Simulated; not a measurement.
Results of a calculation; reference values are marked as such.
Bk85+, configuration [Ne] 3s2 (the NIST ground configuration). Level of theory: scalar-relativistic Kohn-Sham, PBE, spin-polarised, spherical densities, finite nucleus; Fermi nuclear charge, rms radius 5.82 fm (estimated from 0.836 A^(1/3) + 0.57 fm) (a radial shooting solver on a logarithmic mesh with Libxc functionals).

Unscreened Slater integrals over Kohn-Sham orbitals (hartree). They are taken over the spin-up orbitals.

integral,value
"F0(3s,3s)",7.0595
"F0(3s,2p)",9.1870
"G1(3s,2p)",1.0024
"F0(3s,2s)",9.1058
"G0(3s,2s)",0.81921
"F0(3s,1s)",10.876
"G0(3s,1s)",0.64029
"F0(2p,2p)",18.526
"F2(2p,2p)",8.6907
"F0(2p,2s)",17.773
"G1(2p,2s)",10.398
"F0(2p,1s)",25.445
"G1(2p,1s)",4.7435
"F0(2s,2s)",17.365
"F0(2s,1s)",24.970
"G0(2s,1s)",2.7607
"F0(1s,1s)",76.633

Cost: the calculation behind this took 0.09 s (wall time) on one thread (processor not recorded).
